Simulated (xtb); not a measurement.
Someone meant to run GFN2-xTB in xtb on C4H11Ge, doublet, geometry from GFN2-xTB, atoms displaced at random by about 0.06 Å a coordinate.

Here is a job for xtb.
```
$ xtb mol.xyz --gfn 2 --chrg 0 --uhf 1 --ohess --iterations 3 --json

# file mol.xyz
16

C     -2.22974358    -0.94257914     1.74106512
C     -1.14999737    -0.68061514     0.63338870
C     -1.93793639    -0.53001133    -0.76965925
C     -0.15347135     0.29712480     0.74429631
Ge     1.14157970     0.51525887    -0.60161342
H     -2.95609545    -1.64816129     1.56353549
H     -2.73757701     0.15269425     1.83354196
H     -1.48191673    -0.90558842     2.66822087
H     -0.70731891    -1.71593292     0.47522606
H     -2.36732503     0.32861565    -0.79411132
H     -1.25674466    -0.47911793    -1.58537882
H     -2.58569529    -1.25495477    -0.95734931
H      0.34437923     0.23898625     1.74986388
H     -0.58119888     1.40502016     0.90684247
H      2.51649055     1.21508844     0.17666674
H      1.92304284    -0.96683400    -0.60719866
```

What the program printed (banner, timings and long lists left out):

```
          :  Broyden damping             0.4000000          :
          :  net charge                          0          :
          :  unpaired electrons                  1          :
          ...................................................

 iter      E             dE          RMSdq      gap      omega  full diag
   1    -15.9902569 -0.159903E+02  0.426E+00    4.51       0.0  T
   2    -16.0587197 -0.684628E-01  0.668E+00    5.50       1.0  T
   3    -16.1673993 -0.108680E+00  0.435E+00    5.31       1.0  T

   *** convergence criteria cannot be satisfied within 3 iterations ***

         #    Occupation            Energy/Eh            Energy/eV
      -------------------------------------------------------------
         1        2.0000           -0.6593583             -17.9421
       ...           ...                  ...                  ...
        10        2.0000           -0.4837920             -13.1646
        11        2.0000           -0.4694129             -12.7734
        12        2.0000           -0.4568635             -12.4319
        13        2.0000           -0.4343066             -11.8181
        14        2.0000           -0.4136201             -11.2552
ERROR STOP

Error termination. Backtrace:
        15        2.0000           -0.3942573             -10.7283
        16        1.0000           -0.3331430              -9.0653 (HOMO)
        17                         -0.1378561              -3.7513 (LUMO)
        18                         -0.0917821              -2.4975
        19                         -0.0445452              -1.2121
        20                         -0.0113165              -0.3079
        21                          0.0096293               0.2620
       ...                                ...                  ...
        36                          1.0617785              28.8925
      -------------------------------------------------------------
                  HL-Gap            0.1952869 Eh            5.3140 eV
             Fermi-level           -0.2995999 Eh           -8.1525 eV

########################################################################
[ERROR] Program stopped due to fatal error
-3- Single point calculation terminated
-2- xtb_calculator_singlepoint: Electronic structure method terminated
-1- scf: Self consistent charge iterator did not converge
########################################################################

abnormal termination of xtb
```

Find the mistake and give the fix.

--iterations 3 is too few SCF cycles. The run doesn't converge: `-1- scf: Self consistent charge iterator did not converge`. Mend: leave the default.
```diff
-$ xtb mol.xyz --gfn 2 --chrg 0 --uhf 1 --ohess --iterations 3 --json
+$ xtb mol.xyz --gfn 2 --chrg 0 --uhf 1 --ohess --json
```
The mended run converges to -16.04796 Eh.
